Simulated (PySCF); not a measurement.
Species: Cu(py)Ph, C11H10CuN (singlet state).
Bonds: Cu1–N2, Cu1–C13, N2–C3, N2–C7, C3–C4, C4–C5, C5–C6, C6–C7, C13–C14, C13–C18, C14–C15, C15–C16, C16–C17, C17–C18. Hydrogens: H8 on C3; H9 on C4; H10 on C5; H11 on C6; H12 on C7; H19 on C14; H20 on C15; H21 on C16; H22 on C17; H23 on C18.

Method: PBE0-D3(BJ)/def2-SVP geometry optimisation, gas phase (PySCF); density fitting, grid level 1; the optimiser is geomeTRIC in internal coordinates, started from a GFN2-xTB structure with every atom displaced at random (about 0.03 Å).

The end geometry, which sets the zero of energy:
```
atom  x, y, z in Å
Cu1    -0.0279    0.0014    0.0148
N2     -0.0131   -0.0189    1.9591
C3     -0.0961   -1.1754    2.6313
C4     -0.0758   -1.2347    4.0196
C5      0.0363   -0.0481    4.7400
C6      0.1225    1.1535    4.0412
C7      0.0935    1.1234    2.6522
H8     -0.1814   -2.0821    2.0272
H9     -0.1459   -2.2008    4.5222
H10     0.0560   -0.0595    5.8323
H11     0.2113    2.1088    4.5613
H12     0.1575    2.0426    2.0646
C13    -0.0288    0.0195   -1.8798
C14    -1.2139   -0.1092   -2.6308
C15    -1.2186   -0.0980   -4.0271
C16    -0.0231    0.0450   -4.7300
C17     1.1697    0.1756   -4.0201
C18     1.1595    0.1616   -2.6238
H19    -2.1752   -0.2227   -2.1176
H20    -2.1625   -0.2013   -4.5714
H21    -0.0210    0.0546   -5.8235
H22     2.1157    0.2886   -4.5587
H23     2.1188    0.2659   -2.1050
```

**Question.** These geometries come from the run, each turned onto the end geometry. Order them by energy, lowest first.
A.
```
atom  x, y, z in Å
Cu1    -0.0499   -0.1229    0.0021
N2     -0.1785   -0.1705    1.9507
C3     -0.1493   -1.3056    2.6604
C4     -0.0878   -1.1995    4.0273
C5      0.1721    0.0394    4.6649
C6      0.1886    1.2338    3.9452
C7     -0.0429    1.0032    2.5929
H8     -0.3600   -2.2772    2.1227
H9     -0.0877   -2.1290    4.5854
H10     0.3347    0.0718    5.7109
H11     0.3426    2.2414    4.3731
H12    -0.0802    1.8555    1.8970
C13    -0.0465   -0.0225   -1.8508
C14    -1.2621   -0.1260   -2.6029
C15    -1.1990   -0.0197   -3.9967
C16     0.0329    0.1023   -4.6478
C17     1.2684    0.2181   -3.9775
C18     1.1180    0.1558   -2.5984
H19    -2.2727   -0.2532   -2.1103
H20    -2.0864   -0.1041   -4.5923
H21     0.0541    0.1595   -5.7109
H22     2.2231    0.3947   -4.4736
H23     2.0257    0.2443   -1.9930
```
B.
```
atom  x, y, z in Å
Cu1    -0.0538   -0.0390    0.0219
N2     -0.1585   -0.0398    1.9654
C3     -0.1650   -1.1856    2.6586
C4     -0.0226   -1.2395    4.0406
C5      0.1170   -0.0416    4.7299
C6      0.1229    1.1536    4.0131
C7     -0.0092    1.1146    2.6302
H8     -0.2983   -2.0960    2.0756
H9     -0.0340   -2.2005    4.5599
H10     0.2233   -0.0363    5.8180
H11     0.2304    2.1136    4.5178
H12    -0.0234    2.0294    2.0341
C13    -0.0161    0.0081   -1.8793
C14    -1.1984   -0.0903   -2.6348
C15    -1.1996   -0.0669   -4.0308
C16    -0.0008    0.0667   -4.7295
C17     1.1899    0.1646   -4.0145
C18     1.1779    0.1358   -2.6191
H19    -2.1604   -0.1878   -2.1264
H20    -2.1460   -0.1499   -4.5772
H21     0.0041    0.0902   -5.8239
H22     2.1391    0.2680   -4.5510
H23     2.1386    0.2180   -2.1004
```
C.
```
atom  x, y, z in Å
Cu1     0.0388   -0.0649    0.0529
N2     -0.2642   -0.0397    1.9551
C3     -0.2223   -1.1569    2.6835
C4     -0.0189   -1.2467    4.0667
C5      0.1926   -0.0619    4.7475
C6      0.1494    1.1092    3.9674
C7     -0.0882    1.1321    2.6070
H8     -0.3988   -2.0798    2.1198
H9     -0.0861   -2.2125    4.5729
H10     0.3797   -0.0249    5.8211
H11     0.3018    2.0652    4.4712
H12    -0.1589    2.0549    2.0228
C13    -0.0025    0.0296   -1.8800
C14    -1.1621   -0.0943   -2.6543
C15    -1.1890   -0.0707   -4.0602
C16     0.0003    0.0625   -4.7672
C17     1.1505    0.1700   -3.9786
C18     1.2079    0.1651   -2.5799
H19    -2.1269   -0.2139   -2.1479
H20    -2.1473   -0.1360   -4.5816
H21     0.0169    0.0627   -5.8606
H22     2.1019    0.2630   -4.5087
H23     2.1825    0.2773   -2.0905
```
D.
```
atom  x, y, z in Å
Cu1    -0.0638   -0.0344    0.0149
N2     -0.1360   -0.0432    1.9608
C3     -0.1532   -1.1921    2.6507
C4     -0.0399   -1.2310    4.0351
C5      0.1099   -0.0366    4.7368
C6      0.1253    1.1540    4.0140
C7     -0.0016    1.1104    2.6304
H8     -0.2713   -2.1089    2.0658
H9     -0.0524   -2.1928    4.5502
H10     0.2107   -0.0337    5.8249
H11     0.2371    2.1176    4.5144
H12     0.0048    2.0235    2.0294
C13    -0.0218    0.0073   -1.8764
C14    -1.2065   -0.0946   -2.6344
C15    -1.2038   -0.0665   -4.0304
C16    -0.0012    0.0630   -4.7243
C17     1.1924    0.1704   -4.0108
C18     1.1707    0.1403   -2.6152
H19    -2.1733   -0.1980   -2.1273
H20    -2.1452   -0.1516   -4.5818
H21     0.0066    0.0851   -5.8175
H22     2.1424    0.2780   -4.5437
H23     2.1271    0.2235   -2.0873
```
E.
```
atom  x, y, z in Å
Cu1    -0.0262   -0.0657    0.0230
N2     -0.1582   -0.0788    1.9648
C3     -0.1671   -1.2294    2.6480
C4     -0.0333   -1.1991    4.0323
C5      0.1107   -0.0157    4.7469
C6      0.1195    1.1699    4.0169
C7     -0.0129    1.0755    2.6366
H8     -0.2998   -2.1572    2.0885
H9     -0.0446   -2.1504    4.5679
H10     0.2145   -0.0122    5.8360
H11     0.2257    2.1421    4.4990
H12    -0.0270    1.9780    2.0219
C13     0.0091    0.0012   -1.8761
C14    -1.1711   -0.0906   -2.6373
C15    -1.2029   -0.0552   -4.0333
C16    -0.0172    0.0817   -4.7500
C17     1.1588    0.1716   -4.0074
C18     1.2037    0.1368   -2.6116
H19    -2.1304   -0.1926   -2.1216
H20    -2.1578   -0.1353   -4.5648
H21    -0.0103    0.1157   -5.8451
H22     2.1015    0.2827   -4.5509
H23     2.1725    0.2166   -2.1055
```

**Answer.** D (0.010 eV), B (0.020 eV), E (0.102 eV), C (0.355 eV), A (0.646 eV).

In the order of the answer:

```csv
step,E above end (eV),largest force (eV/Å),rms force component (eV/Å),rms distance from end (Å),rms bond change (Å),bond most changed (Å)
6,0.010,0.16,0.046,0.074,0.001,Cu1–N2 +0.003
5,0.020,0.25,0.076,0.084,0.002,Cu1–C13 +0.007
4,0.102,1.13,0.261,0.094,0.002,Cu1–C13 +0.006
1,0.355,1.58,0.472,0.146,0.011,Cu1–C13 +0.041
2,0.646,2.41,0.721,0.177,0.020,Cu1–C13 -0.039
```

What follows is the cost of the whole optimisation. Hardware: Intel Xeon Platinum 8259CL at 2.50 GHz, 2 threads, shared host with 96 logical CPUs at a one-minute load of 35. Cost: 8.2 min wall, 19 min CPU, 1.7 GiB resident at most.
